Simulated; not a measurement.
Someone proposes this structure and relaxes it. Silole (intended: SMILES C1=C[SiH2]C=C1), positions of C2 and Si3 exchanged.

```xyz
11

C     -1.0290     0.7839    -0.3675
C      1.3917    -0.0968     0.2666
Si     0.2107     1.2772    -0.2680
C     -0.0728    -1.2869     0.2959
C     -1.1844    -0.6307    -0.0568
H     -1.8961     1.3629    -0.6586
H      0.4416     2.3096    -0.4755
H      1.9901     0.1274     1.5841
H      2.3916    -0.4293    -0.7495
H     -0.0781    -2.3341     0.5482
H     -2.1651    -1.0832    -0.1191
```
Charge 0, spin multiplicity 1.

Q: What does the optimisation end at, by PBE0/def2-TZVP, restricted as run?

A: After 10 energy evaluations the energy has fallen by 1083.1 kJ/mol and it ends at an isomer of the intended structure, SMILES C1=CC[SiH]=C1. No atom migrates: the exchange already set this ring order, and the stretched and squeezed bonds relax. Against the start: Newly counted as bonds: C2–C4 (1.89 → 1.50 Å), C2–H8 (1.46 → 1.10 Å), C2–H9 (1.46 → 1.10 Å). The end point (Cs): minimum.

Final geometry:
```xyz
11

C     -1.2305     0.7653    -0.3984
C      1.2235    -0.1987     0.2615
Si     0.3735     1.3790    -0.2638
C      0.0679    -1.1511     0.2877
C     -1.1380    -0.6424    -0.0450
H     -2.1730     1.2163    -0.6713
H      0.9749     2.7104    -0.4795
H      1.7115    -0.1111     1.2399
H      2.0036    -0.5122    -0.4430
H      0.2138    -2.1889     0.5624
H     -2.0270    -1.2666    -0.0508
```

Another start of this set ends 71.4 kJ/mol lower at this level (the intended structure, SMILES C1=C[SiH2]C=C1; C2v). Bonds are judged by distance (1.2 times the sum of covalent radii, 1.32 for bridging hydrogen, 1.5 where pieces are held stiffly; atoms across a flat four-ring of two O, N, S or halogen bridges, and doubly bridged s-block atoms, are not joined).
